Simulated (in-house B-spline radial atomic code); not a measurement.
# The berkelium ion Bk⁶⁺: [Rn] 5f4 9s1 (an excited or competing configuration)

Computed with an all-electron radial atomic-structure program (B-spline basis): Dirac-Hartree-Fock, average of configuration, Fermi nucleus of rms radius 5.81532 fm.

Z_r = [3n² - l(l+1)]/(2<r>); Z_e = n√(-2ε); the last column is Slater's effective charge. Values are occupation-weighted means over j. An effective charge above Z reflects the relativistic contraction of the inner shells.

| shell | electrons | ε (eV) | <r> (bohr) | Z_r | Z_e | Slater |
| --- | --- | --- | --- | --- | --- | --- |
| 1s | 2 | -132660 | 0.0126 | 119.03 | 98.74 | 96.70 |
| 2s | 2 | -25570 | 0.05201 | 115.37 | 86.70 | 92.85 |
| 2p | 6 | -21347 | 0.0491 | 101.84 | 79.22 | 92.85 |
| 3s | 2 | -6731.8 | 0.1356 | 99.52 | 66.73 | 85.75 |
| 3p | 6 | -5540.3 | 0.1401 | 89.22 | 60.54 | 85.75 |
| 3d | 10 | -4379.1 | 0.1296 | 81.03 | 53.82 | 75.85 |
| 4s | 2 | -1892.2 | 0.2934 | 81.81 | 47.17 | 69.25 |
| 4p | 6 | -1492.1 | 0.3153 | 72.96 | 41.89 | 69.25 |
| 4d | 10 | -1054.8 | 0.3288 | 63.88 | 35.22 | 57.85 |
| 4f | 14 | -632.41 | 0.3212 | 56.04 | 27.27 | 46.45 |
| 5s | 2 | -524.43 | 0.6031 | 62.18 | 31.04 | 39.35 |
| 5p | 6 | -392.12 | 0.6721 | 54.31 | 26.84 | 39.35 |
| 5d | 10 | -238.41 | 0.7778 | 44.35 | 20.93 | 25.85 |
| 6s | 2 | -154.94 | 1.256 | 43.01 | 20.25 | 15.85 |
| 6p | 6 | -114.14 | 1.453 | 36.49 | 17.38 | 15.85 |
| 5f | 4 | -105.64 | 1.007 | 31.27 | 13.93 | 17.95 |
| 9s | 1 | -22.562 | 6.401 | 18.98 | 11.59 | 7.00 |

The least bound orbital is 9s1/2 at -22.56 eV, and it is also the most diffuse (<r> = 6.401 bohr).

Spin-orbit splittings of the orbital energies (j = l + 1/2 above j = l - 1/2 when positive): 2p 5001 eV, 3p 1179 eV, 3d 230 eV, 4p 319.6 eV, 4d 57.99 eV, 4f 15.56 eV, 5p 80.81 eV, 5d 12.58 eV, 6p 18.11 eV, 5f 1.882 eV.

For the 1s electron the small component carries 14.4 % of the norm, the zero-frequency Breit interaction raises the level by 616.3 eV, self-energy by 435.9 eV, and vacuum polarisation lowers it by 117.9 eV.

Time and hardware: the run behind this took 1.8 s of wall time on one thread (processor not recorded).
